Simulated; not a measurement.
`C=C(Cl)[SiH2][AlH2]` and `C=C(F)Cl` differ in one atom or group.

PBE0-D4/def2-TZVP geometries, multiplicity 1. Each molecule was computed in one conformer, which needn't be the lowest.

```tsv
property	`C=C(Cl)[SiH2][AlH2]`
HOMO–LUMO gap (ωB97M-V/def2-TZVPP) / eV	9.95
size of the dipole moment (PBE/def2-TZVPP) / D	2.10
size of the dipole moment (B3LYP/def2-TZVPP) / D	2.11
HOMO energy (B3LYP/def2-TZVPP) / eV	-7.04
LUMO energy (PBE0/def2-TZVPP) / eV	-1.15
size of the dipole moment (ωB97M-V/def2-TZVPP) / D	2.11
```

What does the change do to each property? (Best estimate.)

Computed: 
```
                                          property  `C=C(F)Cl`  shift
           HOMO–LUMO gap (ωB97M-V/def2-TZVPP) / eV       11.96   2.01
    size of the dipole moment (PBE/def2-TZVPP) / D        1.07  -1.03
  size of the dipole moment (B3LYP/def2-TZVPP) / D        1.22  -0.89
               HOMO energy (B3LYP/def2-TZVPP) / eV       -7.43  -0.39
                LUMO energy (PBE0/def2-TZVPP) / eV       -0.10   1.05
size of the dipole moment (ωB97M-V/def2-TZVPP) / D        1.22  -0.89
```

With PBE0 the HOMO falls by 0.43 eV and the LUMO rises by 1.05 eV, so the gap widens by about 1.48 eV. PBE moves the HOMO by -0.25 eV and ωB97M-V by -0.65 eV. Dipoles are sizes alone; their direction can turn.

B3LYP here is the variant with VWN-RPA as its local correlation; programs differ in this.

Positive LUMOs are unbound, so they and the gaps depend on the basis.

Wall-clock times of runs on species here (6 to 11 atoms): PBE0-D4/def2-TZVPP single point (2 runs), 3.2 to 3.4 s each on 2 to 4 threads; B97M-V/def2-TZVPP single point, 7 s on 2 threads; PBE0-D4/def2-TZVP relaxation (2 runs), 24 s to 1.8 min each on 2 to 4 threads; PBE0-D4/def2-TZVP vibrational analysis, 73 s on 2 threads. The processor was Arm Neoverse V2 (where recorded). Some hosts were shared, and the program was a development build.
